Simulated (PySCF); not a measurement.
**Dipole moment and polarisability of `C[Si](P)(P)[C@@H]1CC[C@@H]1C#N`**

Species: C6H13NP2Si.
SMILES with atom numbers: `[CH3:1][Si:2]([PH2:3])([PH2:4])[C@@H:5]1[CH2:6][CH2:7][C@@H:8]1[C:9]#[N:10]` (hydrogens: H11, H12, H13 on C1; H14, H15 on P3; H16, H17 on P4; H18 on C5; H19, H20 on C6; H21, H22 on C7; H23 on C8)

Geometry (PBE0-D3(BJ)/def2-SVP, Å), atoms numbered from 1 in this order:
```
atom  x, y, z in Å
C1    -1.9835   -1.1504   -1.3140
Si2   -0.9706    0.1589   -0.4189
P3    -1.4643   -0.0037    1.7942
P4    -1.3729    2.1382   -1.4480
C5     0.8618   -0.2842   -0.6748
C6     1.3029   -1.6048    0.0078
C7     2.0033   -0.7857    1.1030
C8     1.9404    0.4527    0.1764
C9     1.6203    1.7410    0.7672
N10    1.3247    2.7537    1.2463
H11   -1.7538   -1.1428   -2.3913
H12   -1.7671   -2.1562   -0.9210
H13   -3.0618   -0.9640   -1.1946
H14   -1.0723    1.3301    2.1139
H15   -2.8388    0.3331    1.5949
H16   -0.9043    2.9493   -0.3724
H17   -2.7378    2.1757   -1.0239
H18    1.0417   -0.2248   -1.7611
H19    2.0136   -2.1714   -0.6128
H20    0.5126   -2.2940    0.3428
H21    1.3642   -0.6559    1.9887
H22    3.0037   -1.0998    1.4311
H23    2.8752    0.5642   -0.3962
```

Level: PBE0/def2-SVPD (PySCF), static field, nuclei fixed, core orbitals frozen in the response. The polarisability tensor in these axes (au):

```
x   147.18  -5.38   5.04
y    -5.38 157.67  -5.03
z     5.04  -5.03 149.83
```

Diagonalise the tensor; give its mean and Δα, where Δα² is half the sum of the squared differences of the eigenvalues.

Principal values 143.14, 148.26 and 163.27 au; mean 151.56 au = 22.46 Å³ = 24.99 × 10⁻⁴⁰ C²·m²/J; Δα = 18.12 au (12 % of the mean).

What is the dipole moment, and where does it point?

(0.58, -3.66, -1.56) D, 4.02 D in size, pointing from the negative to the positive side. Measured along this direction, the outermost atoms are N10 at the negative end and H19 at the positive end.

Directions of the eigenvectors, and the extent of the frame along each?

Largest value along (-0.41, 0.79, -0.45), where the nuclei span 6.05 Å; middle along (0.37, 0.59, 0.71), 6.05 Å; least along (0.83, 0.12, -0.54), 5.87 Å. 

Rayleigh depolarisation ratio (linearly polarised light, static tensor)?

ρ = 3Δα²/(45ᾱ² + 4Δα²) = 985.0/(1033650 + 1313.3) = 0.000952.

Molar refractivity from α?

Lorentz–Lorenz: R = (4π/3)N_A α = 2.5225 cm³/(mol·Å³) × 22.46 Å³ = 56.7 cm³/mol, in the limit of long wavelengths.

One conformer (not necessarily the lowest) at the PBE0-D3(BJ)/def2-SVP geometry, without solvent, vibrations or thermal averaging.

The TDDFT PBE0/def2-SVPD run behind this (23 atoms in its input) took 4.6 min (wall time) on one thread (processor not recorded).
